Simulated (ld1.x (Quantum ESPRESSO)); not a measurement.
# astatine, TM: configuration errors across variants

```json
{"Element": "astatine", "Generator": "ld1.x (Quantum ESPRESSO) 7.5", "Type": "norm-conserving Troullier–Martins (Kleinman–Bylander form)", "Functional": "PBEsol", "Relativity": "scalar-relativistic", "Frozen core": "[Xe] 4f14 5d10", "Valence charge": "7", "Reference configuration": "6s2 6p5", "Partial waves": "6s (bound): rc 1.45 bohr; 6p (bound): rc 2.00 bohr; 6d channel at 0.3 Ry: rc 2.00 bohr", "Local potential": "the d channel", "Core correction": "a·sin(br)/r model core inside 0.90 bohr"}
```

All-electron excitation energies from the reference (eV): (1) 6s2 6p4 10.519; (2) 6s2 6p3 29.275; (3) 6s2 6p2 56.971; (4) 6s1 6p5 24.096; (5) 6s2 6p1 94.156; (6) 6s1 6p6 12.905; (7) 6s2 6p5.3 -1.683.

A true bound ghost makes a file unfit for plane-wave use even where its test errors are small: the radial tests pick states by their node count and pass the ghost by.

Errors AE − PS in meV (a dash: test not solved or not reliable):

```tsv
change	(1)	(2)	(3)	(4)	(5)	(6)	(7)	bound ghosts
base	-10	-46	-135	-60	-312	-35	+0.5	s, p
core correction none	-9.3	-36	-83	-10	-130	-1.4	+0.5	s, p
core correction a·sin(br)/r model core inside 0.64 bohr	-10	-46	-135	-60	-312	-35	+0.5	s, p
core correction a·sin(br)/r model core inside 0.80 bohr	-10	-46	-135	-60	-312	-35	+0.5	s, p
core correction a·sin(br)/r model core inside 1.12 bohr	-10	-46	-135	-59	-312	-35	+0.5	s, p
core correction a·sin(br)/r model core inside 1.42 bohr	-10	-47	-136	-60	-313	-35	+0.5	s, p
core correction a·sin(br)/r model core inside 1.54 bohr	-10	-47	-137	-60	-317	-35	+0.5	s, p
core correction a·sin(br)/r model core inside 1.74 bohr	-10	-49	-144	-58	-335	-33	+0.5	s, p
```

(1) Give the same row for: core correction a·sin(br)/r model core inside 1.24 bohr.

Results:

(1) -10, -46, -135, -59, -312, -35, +0.5; bound ghosts: s, p.

Timing: 9 timed runs behind this took 1.6 to 4.3 s of wall time each (median 1.6 s), on one thread (processor not recorded).
